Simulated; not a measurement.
Reactions of C₂H₄SZn, SMILES `[CH3][Zn][CH]=S`.

Calculated with an electronic-structure code (gas phase, PBE0-D4/def2-TZVP geometries, no zero-point term in ΔE). CBS: MP2 limit from def2 TZ/QZ plus the TZ coupled-cluster correction, frozen cores. This one scheme is used for every species, atoms too. For atomizations the MP2-based limit and the directly extrapolated one differ by several kJ/mol either way, and by 10 to 25 for some Ge, Se and Sn compounds, so smaller differences from it don't rank the levels. DFT in def2-TZVPP. Open shells (•) are unrestricted, without spin–orbit coupling. Spin–orbit coupling would lower the free atoms: a little for C, S. def2 core potentials past Kr. Bonds to Br, In, Zn are less sure, by a few kJ/mol each and by 10 to 20 or more in all where they break to atoms, as the def2 sets lack core-valence functions. Scalar relativity is left out up to krypton. Each species was taken in one conformer, which may not be the lowest.

```
                                                                  reaction  PBE-D4 (kcal/mol)  MP2/CBS(def2) (kcal/mol)
`[CH3][Zn][CH]=S` + `[SiH3]N[SiH3]` → `[CH3][Zn][N]([SiH3])[SiH3]` + `C=S`              -11.2                     -13.7
                         `[CH3][Zn][CH]=S` + HBr → `[CH3][Zn][Br]` + `C=S`              -36.5                     -39.8
              `[CH3][Zn][CH]=S` + `[SiH3]S` → `[CH3][Zn][S][SiH3]` + `C=S`              -25.6                     -28.1
                          `[CH3][Zn][CH]=S` + H–F → `[CH3][Zn][F]` + `C=S`              -20.8                     -20.6
         `[CH3][Zn][CH]=S` + `[NH2][AlH2]` → `[CH3][Zn][NH][AlH2]` + `C=S`               -7.2                      -9.4
                          `[CH3][Zn][CH]=S` → 2 C• + 4 H• + S• + Zn (atom)              634.2                     631.1
        `[CH3][Zn][CH]=S` + `[NH2][InH2]` → `S=C[NH][InH2]` + `[CH3][ZnH]`              -15.2                      -9.9
               `[CH3][Zn][CH]=S` + `NB(O)Cl` → `NB(Cl)OC=S` + `[CH3][ZnH]`                4.5                      10.5
                    `[CH3][Zn][CH]=S` + `N=CO` → `[CH3][Zn][O]C=N` + `C=S`              -10.4                     -11.9
```

Give the CCSD(T)/CBS values in the same order. (Estimate.)

The calculation gave: -13.1, -39.6, -27.3, -21.2, -8.7, 618.2, -9.2, 10.2, -12.2 kcal/mol.

Largest T1 diagnostic: 0.018, for `S=C[NH][InH2]`.

Wall-clock times of runs on species here (2 to 14 atoms): PBE-D4/def2-TZVPP single point (19 runs), 0.2 to 3.6 s each on 2 to 4 threads, plus one NVIDIA H100 GPU for one of the runs; PBE0-D4/def2-TZVPP single point (19 runs), 0.15 to 5.5 s each on 2 to 4 threads, plus one NVIDIA H100 GPU for one of the runs; PBE0-D4/def2-TZVP relaxation (19 runs), 0.76 to 63 s each on 2 to 4 threads, plus one NVIDIA H100 GPU for one of the runs; PBE0-D4/def2-TZVP vibrational analysis (19 runs), 1.2 s to 2.9 min each on 2 to 4 threads, plus one NVIDIA H100 GPU for one of the runs. They ran on various AMD EPYC, Arm Neoverse and Intel Xeon processors (where recorded). Some hosts and some GPUs were shared with other jobs. The program was a development build.
